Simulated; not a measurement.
The numbers below are computed, except where a source is named.
He, 2 electrons, occupied as 1s1 2p1 (not the ground configuration).

Level of theory: Dirac Kohn-Sham, LDA (Slater exchange, Perdew-Zunger correlation), spin-unpolarised, spherical densities, finite nucleus; open shells are shared between the two j in proportion to 2j + 1; Gaussian nuclear charge, rms radius 1.6755 fm (a radial shooting solver on a logarithmic mesh with Libxc functionals).

Energy parts (eV):
| part | energy |
|---|---|
| total | -54.174 |
| kinetic | 53.017 |
| electron-nucleus | -117.898 |
| Hartree | 25.752 |
| exchange-correlation | -15.045 |

Orbitals (lengths in bohr, moments of r in powers of bohr):
\begin{tabular}{lrrrrrr}
orbital & occ. & eigenvalue (eV) & <r^2> & <1/r> & <r> & small-component weight \\ \hline
1s1/2 & 1 & -31.4579 & 0.8795 & 1.898 & 0.8053 & 4.80e-05 \\
2p1/2 & 0.333333 & -1.5920 & 28.96 & 0.2687 & 4.849 & 3.89e-06 \\
2p3/2 & 0.666667 & -1.5918 & 28.97 & 0.2687 & 4.850 & 3.89e-06 \\
\end{tabular}

The highest occupied level is 2p3/2 at -1.592 eV. The density falls to 0.001 e/bohr^3 at r = 3.87 bohr. Summed over all electrons, <r^2> = 29.85 bohr^2, which gives a Langevin (diamagnetic) susceptibility term of -23.6 x 10^-6 cm^3/mol. The electron density at the nucleus is 2.311 e/bohr^3.

The calculation behind this took 0.04 s (wall time) on one thread (processor not recorded).
